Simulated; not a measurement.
Consider the substitution at a C–C bond: `CCOCCCl` + `CCO` → `CCOCOCC` + `CCl`.

Isolated molecules relaxed with PBE0-D4/def2-TZVP; ΔE leaves out vibrations. CCSD(T)/CBS is the MP2 limit (def2-TZVPP, def2-QZVPP) plus CCSD(T) − MP2 in def2-TZVPP, frozen cores. This one scheme is used for every species. One conformer a species, not always the lowest.

`CCOCCCl`:

Cartesian coordinates in Å:
```
C 0.002 -0.310 2.366
C 0.327 -0.492 0.906
O -0.770 -0.035 0.144
C -0.615 -0.191 -1.241
C 0.158 0.969 -1.842
Cl 0.303 0.753 -3.603
H -0.172 0.743 2.593
H -0.896 -0.871 2.631
H 0.829 -0.666 2.985
H 1.240 0.064 0.649
H 0.516 -1.551 0.678
H -0.113 -1.137 -1.482
H -1.615 -0.221 -1.678
H 1.169 1.036 -1.443
H -0.361 1.910 -1.665
```

`CCO`:

Cartesian coordinates in Å:
```
C 0.283 0.086 -0.864
C -0.540 -0.092 0.393
O 0.232 -0.508 1.501
H -0.353 0.359 -1.710
H 0.812 -0.837 -1.111
H 1.025 0.881 -0.739
H -1.288 -0.875 0.248
H -1.085 0.835 0.623
H 0.913 0.152 1.657
```

`CCOCOCC`:

Cartesian coordinates in Å:
```
C -1.360 -1.314 1.548
C -2.101 -0.506 0.504
O -1.340 -0.271 -0.668
C -0.613 0.914 -0.677
O 0.468 0.931 0.204
C 1.540 0.083 -0.179
C 2.487 0.759 -1.146
H -0.504 -0.763 1.937
H -2.029 -1.552 2.380
H -1.006 -2.254 1.119
H -2.431 0.454 0.924
H -2.994 -1.046 0.176
H -0.285 1.043 -1.715
H -1.243 1.760 -0.376
H 1.144 -0.849 -0.598
H 2.063 -0.173 0.746
H 1.991 1.015 -2.085
H 2.889 1.676 -0.711
H 3.322 0.094 -1.384
```

`CCl`:

```xyz
5

C     0.135   -0.054   -0.012
Cl   -1.504    0.606    0.136
H     0.789    0.723   -0.400
H     0.109   -0.900   -0.695
H     0.471   -0.374    0.971
```

```json
{"species": "`CCOCCCl`", "SCS-MP2/def2-TZVPP energy (Eh)": "-692.28574"}
{"species": "`CCO`", "SCS-MP2/def2-TZVPP energy (Eh)": "-154.75003"}
{"species": "`CCOCOCC`", "SCS-MP2/def2-TZVPP energy (Eh)": "-347.51519"}
{"species": "`CCl`", "SCS-MP2/def2-TZVPP energy (Eh)": "-499.51553"}
```

Task: Work out ΔE.

Result: ΔE = (-347.51519) + (-499.51553) − (-692.28574) − (-154.75003) = 0.00505 Eh = +3.2 kcal/mol. CCSD(T)/CBS gives +3.5 kcal/mol.

Largest T1 diagnostic among the species: 0.011.

The D4 term adds −1.1 kcal/mol with B3LYP and −0.7 kcal/mol with PBE0; it sums over pairs of atoms, weighted by their polarisabilities, and B3LYP, whose exchange is more repulsive, gets the larger term.

B3LYP here is the variant with VWN-RPA as its local correlation; programs differ in this.

Wall times of runs on species here (5 to 19 atoms): PBE0-D4/def2-TZVPP single point (4 runs), 1.3 to 9.5 s each on 2 threads, plus one NVIDIA H100 GPU for 2 of the runs; CCSD(T)/def2-TZVPP single point (4 runs), 3 to 30 s each on 2 threads, plus one NVIDIA H100 GPU for 2 of the runs; PBE0-D4/def2-TZVP relaxation (4 runs), 6.5 to 40 s each on 2 threads, plus one NVIDIA H100 GPU for 2 of the runs; PBE0-D4/def2-TZVP vibrational analysis (3 runs), 16 s to 2.4 min each on 2 threads, plus one NVIDIA H100 GPU for one of the runs. The processor was AMD EPYC 7R13 (where recorded). Some hosts and some GPUs were shared with other jobs. The program was a development build.
